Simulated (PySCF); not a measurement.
HF2OS, charge +1, singlet, at a GFN2-xTB geometry.

Input for PySCF:
```python
from pyscf import gto, scf, cc

mol = gto.M(
    atom='''
O     1.292238   -0.536346    0.124384
S    -0.122331   -0.085726    0.462428
F    -0.980179   -0.706323   -0.735271
F    -0.164806    1.398706   -0.129337
H     1.924263   -0.569057   -0.612460
''',
    basis='def2-svp',
    charge=1,
    spin=0,
    verbose=5,
)

mf = scf.RHF(mol)
mf.kernel()

mycc = cc.CCSD(mf)
mycc.kernel()
print('E(CCSD) = %.10f' % mycc.e_tot)
mf.analyze()
```

### Question
Give the SCF-reference HOMO energy at the level PySCF with CCSD/def2-SVP.

### Answer
-22.70 eV

### Question
What T1 diagnostic does CCSD/def2-SVP give?

### Answer
0.013

### Question
What number of basis functions does CCSD/def2-SVP give?

### Answer
65
